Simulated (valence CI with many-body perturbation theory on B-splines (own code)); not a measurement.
E1 transitions of Fl XXXII

Calculated by valence CI with perturbative core correlation (CI+MBPT): five valence electrons over a frozen Dirac-Fock core [Xe] 4f14 5d10, a basis of 7 s, 7 p, 7 d, 7 f, 4 g, 2 h functions for each j, with the one-electron correlation potential Σ1, the two-electron term Σ2, the three-electron term Σ3, Breit, model QED; selected CI, second order for the rest, scaled by the run's own slope (own B-spline code, finite nucleus).

The last digits are not significant, and no measured levels were compared; by estimate large intervals hold to a few tenths of a per cent, small ones and those within an open d or f shell to about a per cent. Among the levels kept, up to 1100 cm⁻¹ of a level comes from second order outside the variational space, and about a tenth of that is noise between levels of different J, which matters for small intervals. The start configuration was taken from a lighter ion of the sequence.

Lines 101 to 150 of 530 in falling wavelength, among levels below 33.115 eV, chosen from the strongest by gf and those to the six lowest levels. Wavelengths and rates use the calculated energies. Electric multipoles are in the length gauge, E1 and E2 with the static RPA response of the core. Weak lines are less certain than strong ones. Lines between different terms over intervals too small for the method are left out, as are lines whose strength nearly cancels. Where a level lies close to another of its J and parity, the split of strength between their lines is uncertain. The highest levels of a list are the least certain.

Levels are named by their leading jj configuration (3d3/2^4 stands for four electrons in 3d with j = 3/2), which in mixed levels can hold well under half, so a name can repeat and another be missing. Letters in brackets count levels of one name in rising energy.

```
λ vac (nm)                            Upper                          Lower   A (s⁻¹)  S (a.u.)
     157.3  (5f5/2^2 5f7/2^2 6s) J=11/2 [e]   (5f5/2^3 5f7/2^2) J=11/2 [e]  1.08e+04  2.50e-04
     156.8   (5f5/2^2 5f7/2^2 6s) J=3/2 [e]    (5f5/2^3 5f7/2^2) J=5/2 [d]  4.04e+04  3.08e-04
     156.7     (5f5/2^3 5f7/2 6s) J=9/2 [a]      (5f5/2^4 5f7/2) J=7/2 [a]  1.64e+03  3.12e-05
     155.4    (5f5/2^3 5f7/2 6s) J=15/2 [a]         (5f5/2^4 5f7/2) J=15/2  4.77e+03  1.41e-04
     155.3  (5f5/2^2 5f7/2^2 6s) J=13/2 [f]   (5f5/2^3 5f7/2^2) J=13/2 [d]  1.25e+04  3.23e-04
     154.6   (5f5/2^2 5f7/2^2 6s) J=9/2 [c]    (5f5/2^3 5f7/2^2) J=9/2 [b]  5.41e+03  9.86e-05
     154.1      (5f5/2^2 5f7/2^3) J=7/2 [e]   (5f5/2^3 5f7/2 6s) J=9/2 [e]  5.45e+03  7.88e-05
     152.9   (5f5/2^2 5f7/2^2 6s) J=3/2 [d]    (5f5/2^3 5f7/2^2) J=5/2 [c]  2.00e+04  1.41e-04
     152.2  (5f5/2^2 5f7/2^2 6s) J=15/2 [d]   (5f5/2^3 5f7/2^2) J=15/2 [c]  4.63e+03  1.29e-04
     152.2     (5f5/2^3 5f7/2^2) J=11/2 [e]   (5f5/2^3 5f7/2 6s) J=9/2 [a]  4.01e+03  8.37e-05
     151.8    (5f5/2^3 5f7/2 6s) J=13/2 [b]         (5f5/2^4 5f7/2) J=13/2  8.53e+03  2.06e-04
     150.2      (5f5/2^2 5f7/2^3) J=9/2 [d]   (5f5/2^3 5f7/2 6s) J=9/2 [e]  5.80e+03  9.71e-05
     150.2  (5f5/2^2 5f7/2^2 6s) J=13/2 [e]   (5f5/2^3 5f7/2^2) J=11/2 [d]  6.48e+03  1.52e-04
     149.9     (5f5/2^3 5f7/2 6s) J=9/2 [c]      (5f5/2^4 5f7/2) J=9/2 [b]  1.44e+04  2.40e-04
     149.3  (5f5/2^2 5f7/2^2 6s) J=13/2 [c]   (5f5/2^3 5f7/2^2) J=13/2 [c]  7.03e+03  1.62e-04
     148.5  (5f5/2^2 5f7/2^2 6s) J=13/2 [f]   (5f5/2^3 5f7/2^2) J=11/2 [e]  4.44e+03  1.00e-04
     147.4  (5f5/2^2 5f7/2^2 6s) J=17/2 [b]       (5f5/2^3 5f7/2^2) J=19/2  2.30e+03  6.55e-05
     147.4    (5f5/2^3 5f7/2 6s) J=15/2 [b]         (5f5/2^4 5f7/2) J=13/2  6.09e+03  1.54e-04
     146.9   (5f5/2^2 5f7/2^2 6s) J=1/2 [b]           (5f5/2^3 6s^2) J=3/2  2.74e+04  8.59e-05
     144.6   (5f5/2^2 5f7/2^2 6s) J=5/2 [f]    (5f5/2^3 5f7/2^2) J=5/2 [e]  1.51e+04  1.36e-04
     144.0   (5f5/2^2 5f7/2^2 6s) J=5/2 [b]    (5f5/2^3 5f7/2^2) J=5/2 [b]  1.91e+04  1.69e-04
     143.7  (5f5/2^2 5f7/2^2 6s) J=11/2 [g]   (5f5/2^3 5f7/2^2) J=13/2 [d]  6.22e+03  1.09e-04
     143.6   (5f5/2^2 5f7/2^2 6s) J=5/2 [f]    (5f5/2^3 5f7/2^2) J=7/2 [f]  7.79e+03  6.83e-05
     142.0   (5f5/2^2 5f7/2^2 6s) J=9/2 [a]    (5f5/2^3 5f7/2^2) J=7/2 [a]  7.19e+03  1.02e-04
     142.0     (5f5/2^3 5f7/2 6s) J=9/2 [d]      (5f5/2^4 5f7/2) J=9/2 [b]  1.01e+04  1.43e-04
     141.9  (5f5/2^2 5f7/2^2 6s) J=13/2 [e]   (5f5/2^3 5f7/2^2) J=15/2 [c]  9.17e+03  1.81e-04
     141.4   (5f5/2^2 5f7/2^2 6s) J=9/2 [g]    (5f5/2^3 5f7/2^2) J=7/2 [d]  1.37e+04  1.91e-04
     141.3  (5f5/2^2 5f7/2^2 6s) J=15/2 [c]   (5f5/2^3 5f7/2^2) J=17/2 [b]  8.71e+03  1.94e-04
     141.3     (5f5/2^2 5f7/2^3) J=17/2 [a]  (5f5/2^3 5f7/2 6s) J=15/2 [b]  5.28e+03  1.32e-04
     141.2     (5f5/2^3 5f7/2 6s) J=3/2 [d]      (5f5/2^4 5f7/2) J=5/2 [b]  1.83e+04  1.02e-04
     141.1   (5f5/2^2 5f7/2^2 6s) J=9/2 [e]    (5f5/2^3 5f7/2^2) J=9/2 [d]  9.69e+03  1.34e-04
     140.9       (5f5/2^2 5f7/2 6s^2) J=9/2  (5f5/2^3 5f7/2 6s) J=11/2 [c]  1.52e+04  2.10e-04
     140.0   (5f5/2^2 5f7/2^2 6s) J=7/2 [g]    (5f5/2^3 5f7/2^2) J=5/2 [e]  5.70e+03  6.17e-05
     139.3     (5f5/2^3 5f7/2 6s) J=5/2 [a]      (5f5/2^4 5f7/2) J=3/2 [a]  1.77e+03  1.42e-05
     138.8   (5f5/2^2 5f7/2^2 6s) J=7/2 [g]    (5f5/2^3 5f7/2^2) J=9/2 [e]  6.28e+03  6.63e-05
     138.7     (5f5/2^3 5f7/2 6s) J=3/2 [a]      (5f5/2^4 5f7/2) J=5/2 [a]  3.00e+03  1.58e-05
     137.9      (5f5/2^2 5f7/2^3) J=7/2 [c]   (5f5/2^3 5f7/2 6s) J=9/2 [d]  1.03e+04  1.07e-04
     137.9  (5f5/2^2 5f7/2^2 6s) J=11/2 [g]   (5f5/2^3 5f7/2^2) J=11/2 [e]  1.73e+04  2.69e-04
     137.7   (5f5/2^2 5f7/2^2 6s) J=7/2 [d]    (5f5/2^3 5f7/2^2) J=9/2 [d]  7.52e+03  7.75e-05
     137.7   (5f5/2^2 5f7/2^2 6s) J=9/2 [h]    (5f5/2^3 5f7/2^2) J=9/2 [e]  7.11e+03  9.17e-05
     137.4  (5f5/2^2 5f7/2^2 6s) J=13/2 [f]   (5f5/2^3 5f7/2^2) J=11/2 [d]  3.40e+03  6.09e-05
     135.8     (5f5/2^3 5f7/2 6s) J=7/2 [a]      (5f5/2^4 5f7/2) J=7/2 [a]  2.71e+03  2.68e-05
     135.4   (5f5/2^2 5f7/2^2 6s) J=9/2 [f]   (5f5/2^3 5f7/2^2) J=11/2 [c]  7.97e+03  9.76e-05
     134.3   (5f5/2^2 5f7/2^2 6s) J=9/2 [d]    (5f5/2^3 5f7/2^2) J=9/2 [b]  5.18e+03  6.19e-05
     134.2  (5f5/2^2 5f7/2^2 6s) J=13/2 [b]   (5f5/2^3 5f7/2^2) J=13/2 [a]  6.59e+03  1.10e-04
     133.7  (5f5/2^2 5f7/2^2 6s) J=11/2 [d]   (5f5/2^3 5f7/2^2) J=11/2 [c]  1.70e+04  2.40e-04
     133.4      (5f5/2^3 5f7/2^2) J=5/2 [b]             (5f5/2^4 6s) J=3/2  8.77e+03  6.17e-05
     133.4    (5f5/2^3 5f7/2 6s) J=13/2 [b]         (5f5/2^4 5f7/2) J=15/2  1.35e+04  2.22e-04
     133.0      (5f5/2^3 5f7/2^2) J=5/2 [g]   (5f5/2^3 5f7/2 6s) J=3/2 [b]  1.04e+04  7.24e-05
     132.3   (5f5/2^2 5f7/2^2 6s) J=7/2 [b]    (5f5/2^3 5f7/2^2) J=7/2 [b]  8.97e+03  8.19e-05
```

Timing: the run behind this took 20 min on one thread of Intel Xeon at 2.3 GHz. The host was shared with other jobs.
